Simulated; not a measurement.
Bh+, 106 electrons, occupied as [Rn] 5f14 6d4 7s2. All-electron calculation, Dirac Kohn-Sham, PBE, spin-unpolarised, spherical densities, point nucleus; open shells are shared between the two j in proportion to 2j + 1. Program: a radial shooting solver on a logarithmic mesh with Libxc functionals.

Normalised radial functions P(r) = r R(r) (large component), r in bohr:

```
   r/bohr * 7s1/2, o 6d5/2 (the largest magnitude, 0.753, reaches the edge; | marks zero, & curves that meet)
 0.001635                             o *
 0.002233                             o *
 0.003051                             o *
 0.004168                             o *
 0.005694                             o *
 0.007779                             o*
  0.01063                             &
   0.0144                            *o
  0.01968                           * |o
  0.02688                          *  | o
  0.03673                           * |  o
  0.05017                             *    o
  0.06854                             |   * o
  0.09364                             |   *o
   0.1279                             &
   0.1748                       &     |
   0.2388                     o   *   |
   0.3262                             o    *
   0.4456                             |       * o
   0.6088                         *   |          o
   0.8317                *          o |
    1.136          o             *    |
    1.552  o                          |            *
    2.121    o                        |                        *
    2.897            o                |                      *
    3.958                     o       |            *
    5.407                          o  |   *
    7.387                            o|*
```

7s1/2: eigenvalue -15.038 eV, 6 radial nodes at r = 0.0112, 0.0487, 0.126, 0.273, 0.562, 1.25 bohr, <r> = 2.69 bohr, 90 % of the charge inside 3.88 bohr. 6d5/2: eigenvalue -12.253 eV, 3 radial nodes at r = 0.129, 0.331, 0.800 bohr, <r> = 2.12 bohr, 90 % of the charge inside 3.24 bohr.

The calculation behind this took 0.31 s of wall time on one thread of Arm Neoverse N1. The host was shared, so the time is rough.
